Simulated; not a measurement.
Problem. Lr III, configuration [Rn] 5f13 6d1 7s1 (not the ground configuration). Method: scalar-relativistic Kohn-Sham, PBEsol, spin-unpolarised, spherical densities, point nucleus; computed with a radial shooting solver on a logarithmic mesh with Libxc functionals. Some entries of the table are withheld. Estimate them.

| orbital | occ. | eigenvalue (eV) | r(max) (bohr) | <1/r> (bohr^-1) |
|---|---|---|---|---|
| 1s | 2 | (1) | 0.006454 | (2) |
| 2s | 2 | -30213.99 | 0.04003 | 36.46 |
| 2p | 6 | -23846.82 | 0.03567 | 27.98 |
| 3s | 2 | -7908.284 | 0.1145 | (3) |
| 3p | 6 | -6187.542 | 0.1206 | 10.89 |
| 3d | 10 | -4969.998 | 0.09922 | 9.951 |
| 4s | 2 | -2158.372 | 0.2539 | 5.787 |
| 4p | 6 | -1600.274 | 0.2778 | 4.887 |
| 4d | 10 | -1136.326 | 0.2802 | (4) |
| 4f | 14 | -676.2064 | 0.2384 | 4.059 |
| 5s | 2 | -523.0727 | 0.5131 | 2.698 |
| 5p | 6 | -342.3783 | 0.5787 | 2.263 |
| 5d | 10 | -180.8442 | 0.6425 | 1.908 |
| 6s | 2 | -92.1970 | 1.063 | 1.154 |
| 6p | 6 | -49.5872 | 1.300 | 0.8825 |
| 5f | 13 | -33.5976 | 0.7583 | 1.376 |
| 7s | 1 | -19.3024 | 2.588 | 0.4352 |
| 6d | 1 | -17.1748 | 1.852 | 0.5528 |

Solution. 
(1) 1s eigenvalue (eV): -154325.5
(2) 1s <1/r> (bohr^-1): 154.8
(3) 3s <1/r> (bohr^-1): 13.22
(4) 4d <1/r> (bohr^-1): 4.401

The calculation behind this needed 0.28 s of wall time on one thread (processor not recorded).
